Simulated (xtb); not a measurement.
C5H7O, charge +1, triplet, at a GFN2-xTB geometry of the parent state (a state made from the parent by changing its charge; the spin is typed, not shown lowest); xtb 6.7.1 with GFN2-xTB.

Here is a job for xtb.
```
$ xtb mol.xyz --gfn 2 --chrg 1 --uhf 2 --json

# file mol.xyz
13

O     -1.82573338    -0.64971205     0.89879988
C     -0.77375909    -0.31313800     0.37082882
C      0.47307306    -0.99544363     0.42351030
C      1.51669687    -0.29946568    -0.34396356
C      0.93352357     1.09690470    -0.61562325
C     -0.58130129     0.92105097    -0.50503971
H      0.62167536    -1.93475276     0.92596102
H      2.47468566    -0.27317861     0.18213016
H      1.70193143    -0.83356765    -1.28581745
H      1.28222283     1.78856572     0.15238514
H      1.23813668     1.48806895    -1.58492652
H     -1.03318178     0.71800635    -1.47861491
H     -1.08900190     1.78510426    -0.07979190
```

It wrote (shortened):

```
   ID    Z sym.   atoms
    1    8 O      1
    2    6 C      2-6
    3    1 H      7-13

           -------------------------------------------------
          |                Calculation Setup                |
           -------------------------------------------------

           -------------------------------------------------
          |                 G F N 2 - x T B                 |
           -------------------------------------------------

          ...................................................
          :                      SETUP                      :
          :.................................................:
          :  # basis functions                  31          :
          :  # atomic orbitals                  31          :
          :  # shells                           19          :
          :  # electrons                        32          :
          :  max. iterations                   250          :
          :  Hamiltonian                  GFN2-xTB          :
          :  restarted?                      false          :
          :  GBSA solvation                  false          :
          :  PC potential                    false          :
          :  electronic temp.          300.0000000     K    :
          :  accuracy                    1.0000000          :
          :  -> integral cutoff          0.2500000E+02      :
          :  -> integral neglect         0.1000000E-07      :
          :  -> SCF convergence          0.1000000E-05 Eh   :
          :  -> wf. convergence          0.1000000E-03 e    :
          :  Broyden damping             0.4000000          :
          :  net charge                          1          :
          :  unpaired electrons                  2          :
          ...................................................

 iter      E             dE          RMSdq      gap      omega  full diag
   1    -17.9778189 -0.179778E+02  0.352E+00    4.62       0.0  T
   2    -17.9938528 -0.160339E-01  0.200E+00    4.08       1.0  T
   3    -17.9854716  0.838116E-02  0.130E+00    4.40       1.0  T
   4    -18.0014246 -0.159529E-01  0.314E-01    4.22       1.0  T
   5    -18.0020439 -0.619343E-03  0.108E-01    4.17       1.0  T
   6    -18.0021032 -0.593139E-04  0.569E-02    4.19       1.0  T
   7    -18.0021060 -0.281531E-05  0.156E-02    4.19       1.8  T
   8    -18.0021076 -0.153334E-05  0.596E-03    4.19       4.7  T
   9    -18.0021078 -0.236005E-06  0.253E-03    4.19      10.9  T
  10    -18.0021079 -0.540041E-07  0.885E-04    4.19      31.4  T
  11    -18.0021079 -0.192923E-08  0.380E-04    4.19      73.0  T

   *** convergence criteria satisfied after 11 iterations ***

 transition dipole moment (au) for excitation:          16          17
     X       Y       Z
  -0.1516  -0.1528   0.2077  total (au/Debye):    0.299   0.760
 dE (eV)             :    1.230
 oscillator strength :  0.38124E-02

         :::::::::::::::::::::::::::::::::::::::::::::::::::::
         ::                     SUMMARY                     ::
         :::::::::::::::::::::::::::::::::::::::::::::::::::::
         :: total energy             -17.764103190031 Eh    ::
         :: gradient norm              0.055929472373 Eh/a0 ::
         :: HOMO-LUMO gap              4.186111716937 eV    ::
         ::.................................................::
         :: SCC energy               -18.002099406159 Eh    ::
         :: -> isotropic ES            0.112548173481 Eh    ::
         :: -> anisotropic ES         -0.014268799837 Eh    ::
         :: -> anisotropic XC          0.009825559814 Eh    ::
         :: -> dispersion             -0.006301912507 Eh    ::
         :: repulsion energy           0.237996216128 Eh    ::
         :: add. restraining           0.000000000000 Eh    ::
         :: total charge               1.000000000000 e     ::
         :::::::::::::::::::::::::::::::::::::::::::::::::::::

           -------------------------------------------------
          |                Property Printout                |
           -------------------------------------------------

    * Orbital Energies and Occupations

         #    Occupation            Energy/Eh            Energy/eV
      -------------------------------------------------------------
         1        2.0000           -0.9491924             -25.8288
       ...           ...                  ...                  ...
         5        2.0000           -0.8045843             -21.8939
         6        2.0000           -0.7885337             -21.4571
         7        2.0000           -0.7816610             -21.2701
         8        2.0000           -0.7621038             -20.7379
         9        2.0000           -0.7408387             -20.1592
        10        2.0000           -0.7245985             -19.7173
        11        2.0000           -0.7102460             -19.3268
        12        2.0000           -0.7020798             -19.1046
        13        2.0000           -0.6791794             -18.4814
        14        2.0000           -0.6747082             -18.3597
        15        1.9999           -0.6529625             -17.7680
        16        1.0001           -0.6343487             -17.2615
        17        1.0000           -0.5891530             -16.0317 (HOMO)
        18                         -0.4353163             -11.8456 (LUMO)
        19                         -0.1603094              -4.3622
        20                         -0.1377448              -3.7482
        21                         -0.1114764              -3.0334
        22                         -0.0928866              -2.5276
        23                         -0.0712704              -1.9394
        24                         -0.0545312              -1.4839
        25                         -0.0219464              -0.5972
        26                          0.0126008               0.3429
        27                          0.0356825               0.9710
        28                          0.0900171               2.4495
       ...                                ...                  ...
        31                          0.3994209              10.8688
      -------------------------------------------------------------
                  HL-Gap            0.1538368 Eh            4.1861 eV
             Fermi-level           -0.5779451 Eh          -15.7267 eV

     #   Z          covCN         q      C6AA      α(0)
     1   8 O        0.857    -0.122    16.851     5.504
     2   6 C        2.839     0.262    22.595     7.790
     3   6 C        2.929     0.005    27.919     8.665
     4   6 C        3.827    -0.070    21.813     6.646
     5   6 C        3.831    -0.074    21.897     6.658
     6   6 C        3.832    -0.057    21.565     6.607
     7   1 H        0.926     0.150     1.390     1.844
     8   1 H        0.924     0.157     1.347     1.815
     9   1 H        0.923     0.175     1.232     1.736
    10   1 H        0.924     0.125     1.571     1.960
    11   1 H        0.925     0.144     1.433     1.872
    12   1 H        0.924     0.160     1.323     1.799
    13   1 H        0.925     0.144     1.430     1.870

 Mol. C6AA /au·bohr⁶  :       1317.525211
 Mol. C8AA /au·bohr⁸  :      30963.032074
 Mol. α(0) /au        :         54.765335

Wiberg/Mayer (AO) data.
largest (>0.10) Wiberg bond orders for each atom

 ---------------------------------------------------------------------------
     #   Z sym  total        # sym  WBO       # sym  WBO       # sym  WBO
 ---------------------------------------------------------------------------
     1   8 O    2.278 --     2 C    1.767     3 C    0.178     6 C    0.125
     2   6 C    3.921 --     1 O    1.767     3 C    1.215     6 C    0.848
     3   6 C    3.717 --     2 C    1.215     4 C    1.159     7 H    0.938
                             1 O    0.178
     4   6 C    3.985 --     3 C    1.159     5 C    1.010     8 H    0.894
                             9 H    0.845
     5   6 C    3.982 --     6 C    1.023     4 C    1.010    10 H    0.938
                            11 H    0.901
     6   6 C    3.915 --     5 C    1.023    13 H    0.936    12 H    0.893
                             2 C    0.848     1 O    0.125
     7   1 H    0.977 --     3 C    0.938
     8   1 H    0.973 --     4 C    0.894
     9   1 H    0.962 --     4 C    0.845
    10   1 H    0.984 --     5 C    0.938
    11   1 H    0.977 --     5 C    0.901
    12   1 H    0.973 --     6 C    0.893
    13   1 H    0.979 --     6 C    0.936
 ---------------------------------------------------------------------------

Topologies differ in total number of bonds
Writing topology from bond orders to xtbtopo.mol

molecular dipole:
                 x           y           z       tot (Debye)
 q only:        1.279       0.400      -0.809
   full:        1.274       0.355      -0.834       3.974
molecular quadrupole (traceless):
                xx          xy          yy          xz          yz          zz
 q only:        1.394      -2.575       1.355      -0.202      -2.553      -2.749
  q+dip:        0.250      -3.399       1.555       0.548      -2.186      -1.805
   full:       -0.061      -3.254       1.752       0.825      -1.883      -1.691

           -------------------------------------------------
          | TOTAL ENERGY              -17.764103190031 Eh   |
          | GRADIENT NORM               0.055929472373 Eh/α |
          | HOMO-LUMO GAP               4.186111716937 eV   |
           -------------------------------------------------

normal termination of xtb
```
